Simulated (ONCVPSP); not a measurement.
# Building the ONCV potential for Po (Z = 84) (PBE, scalar-relativistic).

polonium (Po), optimised norm-conserving Vanderbilt (ONCV), made with ONCVPSP 4.0.1 (PBE, scalar-relativistic). Core [Xe] 4f14, reference 5d10 6s2 6p4. Waves: 6s: rc 1.95 bohr, ncon 4, nbas 8, qcut 3.6 1/bohr, 2 projectors, debl 1.5 Ha; 6p: rc 2.35 bohr, ncon 4, nbas 7, qcut 3.1 1/bohr, 2 projectors, debl 2.6 Ha; 5d: rc 1.65 bohr, ncon 3, nbas 7, qcut 7.8 1/bohr, 2 projectors, debl 0.5 Ha. Local part: polynomial inside 1.25 bohr (lpopt 4, dvloc0 2 Ha). Core correction: none.

In the d channel the program set the typed energies aside and used -1.221, 0.250 Ha.

All-electron outer shells of the reference configuration (PBE, scalar-relativistic, ld1.x):

| shell | level (eV) | outermost node (bohr) | outermost maximum (bohr) |
| --- | --- | --- | --- |
| 5s | -171.91 | 0.43 | 0.76 |
| 5p | -106.19 | 0.47 | 0.83 |
| 5d | -33.23 | 0.50 | 0.99 |
| 6s | -16.91 | 0.96 | 1.79 |
| 6p | -5.62 | 1.11 | 2.30 |

(1) Estimate the cutoffs (Ha) at which the residual kinetic energy of the hardest occupied pseudo-wave falls to 1 and 0.1 mHa per electron.

(2) Does the potential have ghost states?

(3) Tests: 5d10 6s2 6p3; 5d10 6s2 6p2; 5d10 6s2 6p1; 5d10 6s1 6p4. Which has the largest error in its energy relative to the reference configuration, and how large is it?

Results:

(1) 25 Ha and 41 Ha.

(2) Ghosts flagged at negative energy: s at -20.9 eV; GHOST(+) flagged for p at 77.3 eV. A true bound ghost makes a file unfit for plane-wave use.

(3) 5d10 6s2 6p1, with -26 meV (all-electron minus pseudo) on +51.71 eV.

The ONCVPSP run behind this took 5.2 s (wall time) on one thread (processor not recorded).
